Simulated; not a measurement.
# Abstraction of H: C2H7InO2 + CHF2 → C2H6InO2 + CH2F2

Gas-phase species: C2H7InO2 `C[O][InH][O]C`, singlet; CHF2 (difluoromethyl radical) `F[CH]F`, doublet; C2H6InO2 `C[O][In][O]C`, doublet; CH2F2 (difluoromethane) `FCF`, singlet. A radical takes H: the energy is the difference in strength between the In–H bond broken and the C–H bond made.

Shapes, held fixed at every level: PBE0-D4/def2-TZVP. Flexible molecules stand in one conformer, not always the lowest. Programs: an electronic-structure code. The zero-point and thermal change to 298 K, harmonic and unscaled (PBE0-D4/def2-TZVP), is +16.5 kJ/mol.

Problem. Estimate ΔH(298 K) of this reaction.

Solution. The highest level, CCSD(T)/def2-TZVPP, gives ΔH(298 K) = -130.1 kJ/mol; the levels span -142.2 to -129.6. The column of differences is taken from that level and isn't an error. No measured value is set beside it here. Open shells run unrestricted. For atoms past krypton def2 sets carry core potentials with scalar relativity. Outer-core shells of In are correlated, in sets that cover them unevenly.

```json
{"level": "SPW92/def2-TZVPP", "kind": "LDA", "ΔH(298 K) (kJ/mol)": "-142.2", "less CCSD(T)/def2-TZVPP": "-12.1"}
{"level": "r2SCAN-D4/def2-TZVPP", "kind": "meta-GGA", "ΔH(298 K) (kJ/mol)": "-130.6", "less CCSD(T)/def2-TZVPP": "-0.5"}
{"level": "B3LYP-D4/def2-TZVPP", "kind": "global hybrid", "ΔH(298 K) (kJ/mol)": "-142.1", "less CCSD(T)/def2-TZVPP": "-12.0"}
{"level": "PBE0-D4/def2-TZVPP", "kind": "global hybrid", "ΔH(298 K) (kJ/mol)": "-133.3", "less CCSD(T)/def2-TZVPP": "-3.2"}
{"level": "CCSD(T)/def2-SVP", "kind": "coupled cluster or CI", "ΔH(298 K) (kJ/mol)": "-131.9", "less CCSD(T)/def2-TZVPP": "-1.8"}
{"level": "CCSD/def2-SVP", "kind": "coupled cluster or CI", "ΔH(298 K) (kJ/mol)": "-129.6", "less CCSD(T)/def2-TZVPP": "+0.5"}
{"level": "CCSD(T)/def2-TZVPP", "kind": "coupled cluster or CI", "ΔH(298 K) (kJ/mol)": "-130.1", "less CCSD(T)/def2-TZVPP": "0.0"}
```

Time and hardware: 28 timed runs behind this (inputs of 4 to 12 atoms) took 0.25 s to 6.9 min of wall time each (median 3.5 s), on 2 to 4 threads of Arm Neoverse V1 (where recorded), plus one NVIDIA H100 GPU for 7 of the runs. Of these: B3LYP-D4/def2-TZVPP single point (4 runs), 0.65 to 6 s each on 2 to 4 threads, plus one NVIDIA H100 GPU for one of the runs; PBE0-D4/def2-TZVP vibrational analysis (4 runs), 7 s to 3.9 min each on 2 to 4 threads, plus one NVIDIA H100 GPU for one of the runs. Each time covers all that its run computed. Some hosts and some GPUs were shared with other jobs. The program was a development build.
